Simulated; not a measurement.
trans-PdH2(CNMe)2 (C4H8N2Pd), 15 atoms. Hardware: 4 threads of Intel Xeon Platinum 8259CL on a shared host.

In the def2 sets Pd takes a core potential; there is no spin–orbit coupling. Correlated methods freeze 6 core orbitals; core or outer-core shells of Pd are correlated, in sets that lack core-valence functions.

(1) How many basis functions does each of these runs have, and roughly what does it cost? BHLYP-D4/def2-TZVP, charge 0 triplet, energy, from earlier orbitals; PBE-D4/def2-TZVP, charge 0 unrestricted singlet, energy, from earlier orbitals; B2PLYP/def2-TZVP, charge 0 singlet, energy, from earlier orbitals; PBE0-D4/def2-TZVP, charge 1 doublet at the geometry of the charge 0 singlet, energy; PBE-D4/def2-SVP, charge 0 singlet, energy, from earlier orbitals; RPA@PBE/def2-TZVP, charge 0 singlet, energy, from earlier orbitals; BHLYP-D4/def2-TZVP, charge 0 singlet, energy, from earlier orbitals; r2SCAN-D4/def2-TZVP, charge 0 singlet, energy, from earlier orbitals; PBE0-D4/def2-TZVPD, charge 0 singlet, energy, from earlier orbitals; PBE-D4/def2-TZVPD, charge -1 doublet at the geometry of the charge 0 singlet, energy, from earlier orbitals; MP2/def2-TZVP, charge 0 singlet, energy, from earlier orbitals; B2PLYP/def2-TZVP, charge 0 triplet, energy, from earlier orbitals.

Answers

(1) Other jobs shared the machine, so times can vary by a factor of up to 3. A dash marks memory too small to be measured apart from the calling script's.

```tsv
run	functions	fitting or Cholesky vectors	wall time	peak host memory (GiB)
PBE-D4/def2-SVP, charge 0 singlet, energy, from earlier orbitals	155	1724	2.3 s	–
MP2/def2-TZVP, charge 0 singlet, energy, from earlier orbitals	274	1968	6 s	0.73
BHLYP-D4/def2-TZVP, charge 0 singlet, energy, from earlier orbitals	274	2007	6.5 s	0.89
r2SCAN-D4/def2-TZVP, charge 0 singlet, energy, from earlier orbitals	274	1741	6.5 s	–
PBE0-D4/def2-TZVPD, charge 0 singlet, energy, from earlier orbitals	334	1867	7 s	1.1
PBE-D4/def2-TZVP, charge 0 unrestricted singlet, energy, from earlier orbitals	274	1741	7.5 s	–
RPA@PBE/def2-TZVP, charge 0 singlet, energy, from earlier orbitals	274	1968	9.5 s	0.84
B2PLYP/def2-TZVP, charge 0 singlet, energy, from earlier orbitals	274	1968	12 s	0.78
PBE0-D4/def2-TZVP, charge 1 doublet at the geometry of the charge 0 singlet, energy	274	1787	16 s	1.1
BHLYP-D4/def2-TZVP, charge 0 triplet, energy, from earlier orbitals	274	2007	16 s	1.3
B2PLYP/def2-TZVP, charge 0 triplet, energy, from earlier orbitals	274	1968	20 s	0.97
PBE-D4/def2-TZVPD, charge -1 doublet at the geometry of the charge 0 singlet, energy, from earlier orbitals	334	1821	31 s	1.3
```
